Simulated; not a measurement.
Program: an electronic-structure code. Geometries: PBE0-D4/def2-TZVP. ΔE: electronic, gas phase. CBS: MP2 limit from def2 TZ/QZ plus the TZ coupled-cluster correction, frozen cores. This one scheme is used for every species. DFT in def2-TZVPP. HSE06 is defined as in plane-wave codes. Each species was taken in one conformer, which may not be the lowest.

Consider the hydrogenolysis of the Al–N bond: `C[CH2][Al]([NH2])[OH]` + H₂ → `C[CH2][AlH][OH]` + NH₃.

| level | ΔE (eV) |
| --- | --- |
| r2SCAN0-D4 | 0.77 |
| HSE06-D4 | 0.70 |
| BHLYP-D4 | 0.75 |
| B2PLYP | 0.74 |
| PBE-QIDH | 0.73 |
| HSE06 | 0.67 |
| CCSD/def2-SVP | 0.66 |
| MP2/def2-TZVPP | 0.82 |

**Question.** What does CCSD(T)/CBS give? (Estimate.)

**Answer.** The program gave: +0.78 eV. The listed levels differ from it by -0.01, -0.08, -0.03, -0.04, -0.05, -0.11, -0.12, 0.04 eV.

Largest T1 diagnostic among the species: 0.011.

In def2-TZVPP, CCSD(T) changes the Hartree–Fock value by +0.15 eV (the triples alone add +0.03 eV) and MP2 changes it by +0.22 eV. At CCSD(T), def2-SVP lies −0.10 eV from the extrapolated value and def2-TZVPP −0.02 eV.

CCSD(T)/CBS has its own doubt, a few kJ/mol and more with outer-core shells, so smaller differences from it don't rank the levels.

Wall times of runs on species here (2 to 13 atoms): PBE0-D4/def2-TZVPP single point (4 runs), 0.05 to 2.5 s each; PBE0-D4/def2-TZVP vibrational analysis (4 runs), 0.15 s to 2.5 min each. They ran on 2 to 4 threads of AMD EPYC 7R13 or Arm Neoverse V2 (where recorded). Some hosts were shared with other jobs. The program was a development build.
